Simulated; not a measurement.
## Nudged elastic band run: CH4AlFSSi

Input:

```yaml
crystal:
  periodic: [false, false, false]
  atoms:
    - { symbol: F, position_ang: [1.028277, -2.119162, -0.092732] }
    - { symbol: C, position_ang: [0.457707, -0.877212, -0.248876] }
    - { symbol: S, position_ang: [1.748424, 0.644441, 0.090681] }
    - { symbol: Al, position_ang: [-0.06255, 0.642192, -1.304693] }
    - { symbol: Si, position_ang: [-1.146754, -0.102217, 0.511425] }
    - { symbol: H, position_ang: [1.301857, 1.158688, 1.296579] }
    - { symbol: H, position_ang: [0.018911, 1.372847, -2.623862] }
    - { symbol: H, position_ang: [-2.21512, -1.095453, 0.441594] }
    - { symbol: H, position_ang: [-1.042353, 0.329476, 1.912786] }
basis:
  gaussian: { orbitals: STO-3G }
hamiltonian:
  xc: pbe
  dispersion: d4
neb:
  order_check: false
  images: 7
  f_tol: 0.05
  max_iterations: 60
  initial_path: idpp
  final_atoms:
    - { symbol: F, position_ang: [1.11742261, -1.8914383, 0.26142265] }
    - { symbol: C, position_ang: [0.40524305, -0.74171327, 0.01544794] }
    - { symbol: S, position_ang: [1.37915322, 0.95375969, 0.63022506] }
    - { symbol: Al, position_ang: [-0.12656427, 0.74642995, -1.07706071] }
    - { symbol: Si, position_ang: [-1.37532959, -0.18695499, 0.53704819] }
    - { symbol: H, position_ang: [2.49536396, 0.71906684, -0.14417814] }
    - { symbol: H, position_ang: [0.11403239, 1.49384683, -2.36818863] }
    - { symbol: H, position_ang: [-2.26849167, -1.28771974, 0.18965419] }
    - { symbol: H, position_ang: [-1.65243069, 0.14832298, 1.93853146] }
```

Run as:

```bash
$ dft run input.yaml --threads 1 --pin off --max-ram 2048MiB --backend cpu --events-out ev --progress --plain --runs-dir out
```

Output, in part (warnings, iteration lines, the closing report on the highest movable image, with atoms numbered from 0):

```
NEB end point (image 0): max|allowed force component| = 1.008e-2 eV/Å (the criterion of neb.relax_end_points is 1.000e-2)
NEB end point (image 8): max|allowed force component| = 6.220e-3 eV/Å (the criterion of neb.relax_end_points is 1.000e-2)
NEB iter   1: max|band force component| = 2.310e0 eV/Å  barrier→ = 1.8179 eV  barrier← = 1.8887 eV  Δτ_max = 0.2000 Å  (213 SCF iters)
NEB iter   2: max|band force component| = 9.773e-1 eV/Å  barrier→ = 1.4231 eV  barrier← = 1.4939 eV  Δτ_max = 0.1821 Å  (220 SCF iters)
NEB iter   3: max|band force component| = 6.125e-1 eV/Å  barrier→ = 1.2726 eV  barrier← = 1.3434 eV  Δτ_max = 0.0847 Å  (190 SCF iters)
NEB iter   4: max|band force component| = 2.442e-1 eV/Å  barrier→ = 1.2410 eV  barrier← = 1.3117 eV  CI = image 4  Δτ_max = 0.0353 Å  (195 SCF iters)
NEB iter   5: max|band force component| = 2.190e-1 eV/Å  barrier→ = 1.2301 eV  barrier← = 1.3009 eV  CI = image 4  Δτ_max = 0.0283 Å  (188 SCF iters)
NEB iter   6: max|band force component| = 1.920e-1 eV/Å  barrier→ = 1.2190 eV  barrier← = 1.2898 eV  CI = image 4  Δτ_max = 0.0438 Å  (181 SCF iters)
NEB iter   7: max|band force component| = 1.375e-1 eV/Å  barrier→ = 1.2117 eV  barrier← = 1.2825 eV  CI = image 4  Δτ_max = 0.0424 Å  (179 SCF iters)
NEB iter   8: max|band force component| = 3.605e-1 eV/Å  barrier→ = 1.2102 eV  barrier← = 1.2809 eV  CI = image 4  Δτ_max = 0.0211 Å  (181 SCF iters)
NEB iter   9: max|band force component| = 1.443e-1 eV/Å  barrier→ = 1.2049 eV  barrier← = 1.2757 eV  CI = image 4  Δτ_max = 0.0291 Å  (173 SCF iters)
NEB iter  10: max|band force component| = 8.150e-2 eV/Å  barrier→ = 1.2001 eV  barrier← = 1.2708 eV  CI = image 4  Δτ_max = 0.0231 Å  (167 SCF iters)
NEB iter  11: max|band force component| = 7.482e-2 eV/Å  barrier→ = 1.1973 eV  barrier← = 1.2681 eV  CI = image 4  Δτ_max = 0.0196 Å  (174 SCF iters)
NEB iter  12: max|band force component| = 8.983e-2 eV/Å  barrier→ = 1.1951 eV  barrier← = 1.2659 eV  CI = image 4  Δτ_max = 0.0194 Å  (172 SCF iters)
NEB iter  13: max|band force component| = 6.272e-2 eV/Å  barrier→ = 1.1929 eV  barrier← = 1.2636 eV  CI = image 4  Δτ_max = 0.0157 Å  (177 SCF iters)
NEB iter  14: max|band force component| = 6.573e-2 eV/Å  barrier→ = 1.1912 eV  barrier← = 1.2620 eV  CI = image 4  Δτ_max = 0.0198 Å  (166 SCF iters)
NEB iter  15: max|band force component| = 5.202e-2 eV/Å  barrier→ = 1.1892 eV  barrier← = 1.2600 eV  CI = image 4  Δτ_max = 0.0203 Å  (166 SCF iters)
NEB iter  16: max|band force component| = 4.440e-2 eV/Å  barrier→ = 1.1873 eV  barrier← = 1.2581 eV  CI = image 4  Δτ_max = 0.0204 Å  (179 SCF iters)
NEB iter  17: max|band force component| = 5.888e-2 eV/Å  barrier→ = 1.1855 eV  barrier← = 1.2563 eV  CI = image 4  Δτ_max = 0.0352 Å  (27 SCF iters)
NEB iter  18: max|band force component| = 3.254e-2 eV/Å  barrier→ = 1.1837 eV  barrier← = 1.2545 eV  CI = image 4  Δτ_max = 0.0209 Å  (177 SCF iters)
NEB iter  19: max|band force component| = 5.753e-2 eV/Å  barrier→ = 1.1821 eV  barrier← = 1.2528 eV  CI = image 4  Δτ_max = 0.0343 Å  (26 SCF iters)
NEB iter  20: max|band force component| = 3.957e-2 eV/Å  barrier→ = 1.1804 eV  barrier← = 1.2512 eV  CI = image 4  Δτ_max = 0.0178 Å  (177 SCF iters)
NEB iter  21: max|band force component| = 5.855e-2 eV/Å  barrier→ = 1.1790 eV  barrier← = 1.2498 eV  CI = image 4  Δτ_max = 0.0373 Å  (27 SCF iters)
NEB iter  22: max|band force component| = 4.269e-2 eV/Å  barrier→ = 1.1777 eV  barrier← = 1.2485 eV  CI = image 4  Δτ_max = 0.0177 Å  (178 SCF iters)
NEB iter  23: max|band force component| = 5.217e-2 eV/Å  barrier→ = 1.1765 eV  barrier← = 1.2473 eV  CI = image 4  Δτ_max = 0.0385 Å  (26 SCF iters)
NEB iter  24: max|band force component| = 3.745e-2 eV/Å  barrier→ = 1.1755 eV  barrier← = 1.2463 eV  CI = image 4  Δτ_max = 0.0204 Å  (191 SCF iters)
NEB iter  25: max|band force component| = 5.318e-2 eV/Å  barrier→ = 1.1745 eV  barrier← = 1.2453 eV  CI = image 4  Δτ_max = 0.0423 Å  (26 SCF iters)
NEB iter  26: max|band force component| = 3.720e-2 eV/Å  barrier→ = 1.1738 eV  barrier← = 1.2446 eV  CI = image 4  Δτ_max = 0.0180 Å  (191 SCF iters)
NEB iter  27: max|band force component| = 4.395e-2 eV/Å  barrier→ = 1.1734 eV  barrier← = 1.2442 eV  CI = image 4  Δτ_max = 0.0000 Å  (205 SCF iters)
Total energy: -28765.95067306 eV, -1057.1291889734 hartree
Atom 0 at     1.087272    -1.656243     0.237979 Å, force    -0.003777    -0.009585    -0.004183 eV/Å
Atom 1 at     0.528977    -0.397777    -0.014401 Å, force     0.024081     0.022070     0.026262 eV/Å
Atom 2 at     1.675175     0.963621     0.691064 Å, force    -0.008619     0.001977    -0.007885 eV/Å
Atom 3 at    -0.277630     0.401371    -1.599298 Å, force    -0.002182    -0.005938    -0.006335 eV/Å
Atom 4 at    -1.390215    -0.013092     0.293969 Å, force    -0.008944    -0.006758     0.000780 eV/Å
Atom 5 at     2.386079     0.062969     1.438179 Å, force    -0.001619    -0.009601    -0.007245 eV/Å
Atom 6 at    -0.055468     1.158255    -2.901225 Å, force     0.001647     0.004614     0.001515 eV/Å
Atom 7 at    -2.086513    -1.298917     0.342555 Å, force     0.001017    -0.000736     0.000370 eV/Å
Atom 8 at    -1.779279     0.733414     1.494080 Å, force    -0.001604     0.003957    -0.003278 eV/Å
Dipole moment:    -0.142924    -0.006408    -0.410885 e Å
```

The forces met the threshold. The band force fell under the threshold earlier too, but the program's further tests of the path sent the band on. A vibrational analysis at the climbing image gives one clearly imaginary mode, 402i cm⁻¹: a first-order saddle point. Limits of this set-up: minimal basis.

Final band (atoms are numbered from 1 in the order of the input):

```tsv
image	path coordinate (Å)	energy (eV)	dihedral F1–C2–S3–H6 (°)
0	0.00	0.00	-108
1	0.59	0.20	-91
2	1.19	0.66	-72
3	1.78	1.01	-50
4	2.39	1.17	-14
5	2.91	1.04	10
6	3.42	0.59	23
7	3.93	0.08	40
8	4.43	-0.07	58
```

Time of the run: 5.7 min on 1 thread of Arm Neoverse V1, on a shared host, peak memory 0.1 GiB.
